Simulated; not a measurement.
Ionisation ladder of zinc, from Zn I to Zn XIII. Each ion is in the ground configuration listed by NIST, and IE = E(next ion) - E(this ion). Method: scalar-relativistic Kohn-Sham, PBE, spin-polarised, spherical densities, point nucleus; open shells are filled with parallel spins first; computed with a radial shooting solver on a logarithmic mesh with Libxc functionals.

species  configuration  E (hartree)  IE, Delta-SCF (eV)  -e(HOMO) (eV)     HOMO  IE, NIST (eV)       kind  error (eV)
Zn I     [Ar] 3d10 4s2  -1796.01877               9.597          5.979       4s          9.394       exp.      +0.202
Zn II    [Ar] 3d10 4s1  -1795.66611              18.735         14.521    4s up         17.964       exp.      +0.770
Zn III       [Ar] 3d10  -1794.97762              40.241         30.856       3d         39.723       exp.      +0.518
Zn IV         [Ar] 3d9  -1793.49880              60.825         50.106  3d down          59.57       exp.      +1.252
Zn V          [Ar] 3d8  -1791.26350              83.807         71.953  3d down             83  semi-emp.      +1.207
Zn VI         [Ar] 3d7  -1788.18364              108.87         96.023  3d down            108  semi-emp.        +0.9
Zn VII        [Ar] 3d6  -1784.18278              135.77         122.04  3d down            134  semi-emp.        +1.9
Zn VIII       [Ar] 3d5  -1779.19338              173.49         158.21    3d up            174  semi-emp.        -0.4
Zn IX         [Ar] 3d4  -1772.81767              205.22         189.10    3d up            203  semi-emp.        +2.2
Zn X          [Ar] 3d3  -1765.27607              238.56         221.65    3d up            238     theory        +0.6
Zn XI         [Ar] 3d2  -1756.50930              273.41         255.76    3d up          274.4  semi-emp.        -1.0
Zn XII        [Ar] 3d1  -1746.46182              309.65         291.34    3d up            311  semi-emp.        -1.1
Zn XIII           [Ar]  -1735.08222              419.09         401.50       3p            418  semi-emp.        +1.5

Reference values: NIST Atomic Spectra Database (exp. = measured, semi-emp. = semi-empirical, theory = theoretical value adopted there). Errors are taken from the NIST values before rounding. The ionisation energy per charge of the ion left behind rises most, in proportion, at Zn III ([Ar] 3d10), from 9.367 to 13.414 eV. Against the entries that are not theoretical the mean signed error is +1.2 % and the largest +4.3 %. Open shells are spherical and high-spin; term and fine-structure splittings are not resolved.

Timing: 14 timed runs behind this took 0.11 to 3.5 s of wall time each (median 0.15 s), on one thread (processor not recorded).
